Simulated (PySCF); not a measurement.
Ionisation energy along the 5-electron series

Calculated with PySCF 2.14 and a two-component X2C-1e Hamiltonian (Gaussian nucleus, no Breit or QED terms), each ion in its own even-tempered basis scaled to its charge; GMP2 freezes nothing and drops the highest virtual spinors. Values in eV. NIST values: (m) measured, (s) semi-empirical, (t) theoretical.

| ion | configuration | GHF (spin-free) | GMP2 (spin-free) | GHF (screened spin-orbit) | GMP2 (screened spin-orbit) | NIST |
| --- | --- | --- | --- | --- | --- | --- |
| Pu⁸⁹⁺ | [He] 2s2 2p1 | 30027.1 | 30027.4 | 33430.5 | 33427.4 | 33400 ± 300 (t) |
| Am⁹⁰⁺ | [He] 2s2 2p1 | 30738.0 | 30738.3 | 34334.4 | 34331.2 | 34300 ± 300 (t) |
| Cm⁹¹⁺ | [He] 2s2 2p1 | 31458.9 | 31459.3 | 35257.2 | 35254.0 | 35200 ± 300 (t) |

Between Z = 94 and Z = 96 the GMP2 (screened spin-orbit) value grows as Z to the power 2.53.
